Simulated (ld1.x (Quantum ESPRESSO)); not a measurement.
Results of a calculation; reference values are marked as such.
Hardness and transferability of assorted potentials

Generated with ld1.x 7.5 (TM, RRKJ, ultrasoft, PAW), atompaw 4.2 or ONCVPSP 4.0.1. The cutoff is in Ry: for ld1.x and atompaw files where the sum of valence levels is converged to 10 mRy in a Bessel basis, for ONCV files where the hardest occupied wave has 1 mHa per electron of residual kinetic energy. The error is the largest all-electron minus pseudo excitation energy over each file’s own four to seven test configurations (ionisations up to +4, promotions, holes and added fractions of an electron), all of which were solved. The labels leave out finer settings (local radius, basis sizes, second energies), which also bear on the numbers. Spin-polarised tests are not counted. The rows are a selection from randomly drawn settings: files with unsolved tests, undetermined cutoffs or missed reference levels are left out.

A true bound ghost makes a file unfit for plane-wave use even where its test errors are small: the radial tests pick states by their node count and pass the ghost by.

```csv
element,potential,cutoff (Ry),largest error (meV),bound ghosts
O,"TM, LDA (PZ), scalar-relativistic, rc 0.95/1.40/1.55 (spd), local smoothed, core correction yes, reference 2s2 2p3",80,+356,none
O,"TM semilocal, PBE, non-relativistic, rc 0.65/1.30/1.40 (spd), local s, core correction no, reference 2s2 2p4",140,+418,none
Si,"ultrasoft, LDA (PZ), scalar-relativistic, rc 1.70/1.60 (sp), local smoothed, core correction yes, reference 3s2 3p0",10,-11,none
Ar,"TM, PW91, non-relativistic, rc 1.15/1.10 (sp), local s, core correction yes, reference 3s2 3p6",80,+190,none
Pb,"RRKJ, LDA (PZ), scalar-relativistic, rc 1.80/1.80/1.35 (spd), local d, core correction yes, reference 5d10 6s2 6p0",70,-142,"s, p"
Ra,"TM, LDA (PZ), scalar-relativistic, rc 3.85/4.20/4.20 (spd), local smoothed, core correction yes, reference 6d0 7s1 7p1",6,-21,"s, p"
```

Fill in the row for Os: ultrasoft, revPBE, scalar-relativistic, rc 2.30/3.00/2.00 (spd), local smoothed, core correction no, reference 5d6 6s0 6p0.

cutoff 30 Ry, largest error +134 meV, bound ghosts: s.

Run times: 7 timed runs behind this took 0.59 to 2.5 s of wall time each (median 0.9 s), on one thread (processor not recorded).
